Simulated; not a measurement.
Species: Ge4+. Configuration: [Ar] 3d10.

All-electron calculation, non-relativistic Kohn-Sham, LB94 model potential, spin-polarised, spherical densities, point nucleus. Program: a radial shooting solver on a logarithmic mesh with Libxc functionals.

Energy parts (hartree):
| part | energy |
|---|---|
| kinetic | 2079.55794 |
| electron-nucleus | -4919.24806 |
| Hartree | 844.46407 |
(The LB94 potential has no energy functional, so no total or exchange-correlation energy is given.)

Orbitals (lengths in bohr, moments of r in powers of bohr; <r^-3> diverges for s and p1/2; r(90%) holds 90 % of the orbital's charge):
| orbital | occ. | eigenvalue (hartree) | <r^-3> | <r^2> | <r^4> | r(90%) |
|---|---|---|---|---|---|---|
| 1s | 2 | -402.1353 | - | 0.003054 | 0.00002368 | 0.0850 |
| 2s | 2 | -51.99116 | - | 0.05348 | 0.004917 | 0.329 |
| 2p | 6 | -46.64905 | 951.3 | 0.04159 | 0.003453 | 0.300 |
| 3s | 2 | -8.20162 | - | 0.4674 | 0.3514 | 0.953 |
| 3p | 6 | -6.43098 | 126.4 | 0.5000 | 0.4308 | 1.00 |
| 3d | 10 | -3.34537 | 14.89 | 0.6366 | 0.9016 | 1.20 |
| 4s | 0 | -2.28267 | - | 3.324 | 16.22 | 2.48 |
| 4p | 0 | -1.85971 | 16.83 | 4.108 | 25.15 | 2.78 |
| 4d | 0 | -1.22878 | 1.838 | 6.864 | 71.85 | 3.62 |
| 4f | 0 | -0.79134 | 0.06717 | 12.62 | 242.9 | 4.93 |

The highest occupied level is 3d at -91.032 eV. Summed over all electrons, <r^2> = 10.66 bohr^2, which gives a Langevin (diamagnetic) susceptibility term of -8.45 x 10^-6 cm^3/mol. The electron density at the nucleus is 2.248e+04 e/bohr^3.

Cost: the run behind this took 2.7 s on one thread (processor not recorded).
